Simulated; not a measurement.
Start from `BC([SiH3])S[SiH3]` and change one atom or group to get `B[CH]([SiH3])[ZnH]`.

PBE0-D4/def2-TZVP geometries, multiplicity 1. Each molecule was computed in one conformer, which needn't be the lowest.

Scalar relativity is left out up to krypton.

```json
{"property": "HOMO energy (PBE/def2-TZVPP) / eV", "`BC([SiH3])S[SiH3]`": "-5.81"}
{"property": "HOMO–LUMO gap (PBE/def2-TZVPP) / eV", "`BC([SiH3])S[SiH3]`": "3.17"}
{"property": "HOMO–LUMO gap (PBE0/def2-TZVPP) / eV", "`BC([SiH3])S[SiH3]`": "5.24"}
{"property": "HOMO energy (B3LYP/def2-TZVPP) / eV", "`BC([SiH3])S[SiH3]`": "-6.69"}
{"property": "HOMO–LUMO gap (ωB97M-V/def2-TZVPP) / eV", "`BC([SiH3])S[SiH3]`": "9.28"}
{"property": "HOMO energy (ωB97M-V/def2-TZVPP) / eV", "`BC([SiH3])S[SiH3]`": "-9.06"}
```

(1) Give the same properties after the change, and the shifts. (Estimate.)

Answers

(1) Computed: 
| property | `B[CH]([SiH3])[ZnH]` | shift |
| --- | --- | --- |
| HOMO energy (PBE/def2-TZVPP) / eV | -6.88 | -1.07 |
| HOMO–LUMO gap (PBE/def2-TZVPP) / eV | 4.37 | 1.20 |
| HOMO–LUMO gap (PBE0/def2-TZVPP) / eV | 6.31 | 1.07 |
| HOMO energy (B3LYP/def2-TZVPP) / eV | -7.76 | -1.07 |
| HOMO–LUMO gap (ωB97M-V/def2-TZVPP) / eV | 10.11 | 0.83 |
| HOMO energy (ωB97M-V/def2-TZVPP) / eV | -10.10 | -1.04 |

B3LYP here is the variant with VWN-RPA as its local correlation; programs differ in this.

Positive LUMOs are unbound, so they and the gaps depend on the basis.

Wall-clock times of runs on species here (11 to 14 atoms): PBE0-D4/def2-TZVPP single point (2 runs), 3.4 to 6.5 s each; wB97M-V/def2-TZVPP single point (2 runs), 12 to 22 s each; PBE0-D4/def2-TZVP relaxation (2 runs), 39 to 84 s each. They ran on 4 threads of Arm Neoverse V1 or Arm Neoverse V2. The hosts were shared with other jobs. The program was a development build.
